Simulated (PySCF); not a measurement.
Delta-SCF ions had no search for a lower state. 

Cartesian coordinates (Å):
```xyz
18

Al     1.4268    -0.4303     0.1341
O      1.7990     0.9481    -0.9278
O      1.2846    -1.8987    -0.8735
O      2.5979    -0.7397     1.4064
O     -0.1724    -0.0178     0.7977
Si    -1.6218    -0.4443     0.1530
O     -2.2894     0.8755    -0.6114
O     -1.4397    -1.7624    -0.8250
O     -2.7604    -0.8603     1.3120
H      2.5634     0.8675    -1.5050
H      1.5330    -2.6963    -0.3923
H      2.3808    -0.3080     2.2390
H     -1.6256     1.5934    -0.7273
H     -0.4812    -1.9386    -0.9919
H     -3.3601    -0.1158     1.4366
O     -0.1882     2.6384    -0.3386
H     -0.2319     2.1047     0.4742
H      0.5766     2.1782    -0.7675
```
Charge -1, spin multiplicity 1.

Problem. What vertical detachment energy (Delta-SCF), HOMO, charge on the central atom (meta-Löwdin), charge on the central atom (Mulliken) and total energy does PBE0-D3(BJ)/def2-SVPD // B3LYP-D3(BJ)/def2-SVP (PySCF 2.14.0) give?

Solution. 
```yaml
vertical detachment energy (Delta-SCF): 6.20 eV
HOMO: -4.45 eV
charge on the central atom (meta-Löwdin): 1.20 e
charge on the central atom (Mulliken): 1.44 e
total_energy: -1137.6491 Ha
```
